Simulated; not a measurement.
Reactions of `[SeH]C1CO1`.

Calculated with an electronic-structure code (gas phase, PBE0-D4/def2-TZVP geometries, no zero-point term in ΔE). CCSD(T)/CBS is the MP2 limit (def2-TZVPP, def2-QZVPP) plus CCSD(T) − MP2 in def2-TZVPP, frozen cores. This one scheme is used for every species, atoms too. DFT in def2-TZVPP. Open shells (•) are unrestricted, without spin–orbit coupling. Spin–orbit coupling would lower the free atoms: a little for C, O; clearly for Se. Bonds to Ga, Ge, Se, Zn are less sure, by a few kJ/mol each and by 10 to 20 or more in all where they break to atoms, as the def2 sets lack core-valence functions. Scalar relativity is left out up to krypton. Each species was taken in one conformer, which may not be the lowest. Close contacts that the SMILES don't draw, and that count in the energies: Al···Cl 2.46 Å in `Cl[CH2][AlH][Cl]`.

```csv
reaction,ωB97M-V (kJ/mol),B2PLYP (kJ/mol),PBE-D4 (kJ/mol),CCSD/CBS(def2) (kJ/mol)
`[SeH]C1CO1` + `OC(F)[SiH3]` → `OC(F)([SiH3])[SeH]` + `C1CO1`,-1,3,-4,1
`[SeH]C1CO1` + `[OH][GeH3]` → `[GeH3][O]C1CO1` + H₂Se,2,5,5,6
`[SeH]C1CO1` + `Cl[CH2][AlH][Cl]` → `Cl[CH2][AlH][SeH]` + `ClC1CO1`,60,59,50,57
`[SeH]C1CO1` → 2 C• + 4 H• + O• + Se•,2892,2853,2998,2832
`[SeH]C1CO1` → `C1OC[Se]1`,-14,-14,-8,-18
`[SeH]C1CO1` + `CC=N` → `CC(=N)[SeH]` + `C1CO1`,-23,-27,-31,-24
`[SeH]C1CO1` + `[CH3][GaH][CH3]` → `[CH3][Ga]([CH3])[SeH]` + `C1CO1`,-166,-170,-164,-174
`[SeH]C1CO1` + `[CH3][Zn][F]` → `[F][Zn][CH2][SeH]` + `C1CO1`,12,12,16,7
`[SeH]C1CO1` + CH₃OH → `COC1CO1` + H₂Se,-16,-13,-11,-11
`[SeH]C1CO1` + `OCO` → `OC(O)[SeH]` + `C1CO1`,9,10,3,11
```

Question: Give the CCSD(T)/CBS values in the same order. (Estimate.)

Answer: The calculation gave: -2, 7, 57, 2892, -18, -26, -173, 9, -10, 9 kJ/mol.

Largest T1 diagnostic: 0.016, for `[CH3][Zn][F]`.

Wall-clock times of runs on species here (3 to 11 atoms): PBE-D4/def2-TZVPP single point (21 runs), 0.4 to 3.5 s each; wB97M-V/def2-TZVPP single point (21 runs), 1.3 to 16 s each; MP2/def2-QZVPP single point (15 runs), 6.5 to 36 s each; PBE0-D4/def2-TZVP vibrational analysis (17 runs), 4.5 s to 3.7 min each. They ran on 2 to 4 threads of various AMD EPYC, Arm Neoverse and Intel Xeon processors (where recorded). Some hosts were shared, so the times are rough. The program was a development build.
